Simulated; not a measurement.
Exchange energies: the exact (Fock) value of the Kohn-Sham orbitals and density-functional approximations, as 100 (|E| - |E exact|)/|E exact|, negative where the magnitude is too small. Species: Kr [Kr]; S+ [Ne] 3s2 3p3; B3+ [He]; Re+ [Xe] 4f14 5d5 6s1; Ar [Ar]. Method: non-relativistic Kohn-Sham, exchange-only LDA, spin-polarised, spherical densities, point nucleus; computed with a radial shooting solver on a logarithmic mesh with Libxc functionals. Every spin shell is full or empty, so the densities are truly spherical. Functionals are evaluated on that one density, not self-consistently.

functional             Kr        S+       B3+       Re+        Ar
exact (hartree)  -93.6237  -24.6816  -2.86629  -309.662  -30.0524
LDA                 -5.50     -7.95    -14.06     -3.81     -7.58
PBEsol              -2.49     -3.48     -6.04     -1.74     -3.35
revPBE              -0.20     -0.11     -0.24     -0.15     -0.15
RPBE                -0.14     +0.04     -0.01     -0.11     -0.02
WC                  -0.94     -1.58     -3.71     -0.53     -1.48
B86b                +0.09     +0.10     -0.75     +0.12     +0.09
G96                 +0.36     +0.09     -0.11     +0.57     +0.11
EV93                -0.01     +1.24     +4.19     -0.39     +0.98
revTPSS             -0.78     -0.45     +0.16     -0.80     -0.50
SCAN                +0.27     +0.29     +0.20     +0.15     +0.32
TASK                -2.40     -2.97     +0.19     -1.80     -2.92
MVS                 +0.07     -0.21     +0.22     +0.14     -0.16

Run times: 5 timed runs behind this took 0.05 to 0.25 s of wall time each (median 0.1 s), on one thread (processor not recorded).
